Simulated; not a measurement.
Q: Species: Po V. Configuration: [Kr] 4d10 4f14 5s2 5p5 5d10 6s2 6d1 (not the ground configuration). All-electron calculation, Dirac Kohn-Sham, LDA (Slater exchange, Perdew-Wang correlation), spin-unpolarised, spherical densities, point nucleus; open shells are shared between the two j in proportion to 2j + 1. Program: a radial shooting solver on a logarithmic mesh with Libxc functionals. Some entries of the table are withheld. Estimate them.

| orbital | occ. | eigenvalue (hartree) | <r^2> (bohr^2) |
|---|---|---|---|
| 1s1/2 | 2 | -3421.309 | 0.0003356 |
| 2s1/2 | 2 | -618.5996 | 0.005020 |
| 2p1/2 | 2 | -594.7873 | 0.003518 |
| 2p3/2 | 4 | -504.5816 | 0.004696 |
| 3s1/2 | 2 | -151.6035 | 0.03251 |
| 3p1/2 | 2 | -140.8225 | 0.02947 |
| 3p3/2 | 4 | -120.5587 | 0.03576 |
| 3d3/2 | 4 | -102.9203 | 0.02716 |
| 3d5/2 | 6 | -98.63906 | 0.02886 |
| 4s1/2 | 2 | -36.74391 | 0.1547 |
| 4p1/2 | 2 | -32.03820 | 0.1563 |
| 4p3/2 | 4 | -26.99931 | 0.1869 |
| 4d3/2 | 4 | -19.35122 | 0.1921 |
| 4d5/2 | 6 | -18.41068 | 0.2024 |
| 4f5/2 | 6 | -8.45030 | 0.2152 |
| 4f7/2 | 8 | -8.22985 | 0.2212 |
| 5s1/2 | 2 | -8.21519 | 0.7249 |
| 5p1/2 | 1.66667 | -6.54033 | (1) |
| 5p3/2 | 3.33333 | -5.50940 | (2) |
| 5d3/2 | 4 | -3.11429 | (3) |
| 5d5/2 | 6 | -2.97551 | (4) |
| 6s1/2 | 2 | -2.17936 | 3.704 |
| 6p1/2 | 0 | -1.73077 | 4.651 |
| 6p3/2 | 0 | -1.55958 | 5.525 |
| 6d3/2 | 0.4 | -0.99895 | 9.422 |
| 6d5/2 | 0.6 | -0.97868 | 9.811 |
| 7s1/2 | 0 | (5) | 14.57 |
| 5f5/2 | 0 | -0.91375 | 5.729 |
| 5f7/2 | 0 | -0.90641 | 5.864 |
| 7d3/2 | 0 | -0.52030 | 32.71 |
| 7d5/2 | 0 | -0.51235 | 33.69 |

A: 
(1) 5p1/2 <r^2> (bohr^2): 0.8154
(2) 5p3/2 <r^2> (bohr^2): 0.9844
(3) 5d3/2 <r^2> (bohr^2): 1.404
(4) 5d5/2 <r^2> (bohr^2): 1.489
(5) 7s1/2 eigenvalue (hartree): -0.93849

Time and hardware: the run behind this needed 0.19 s of wall time on one thread (processor not recorded).
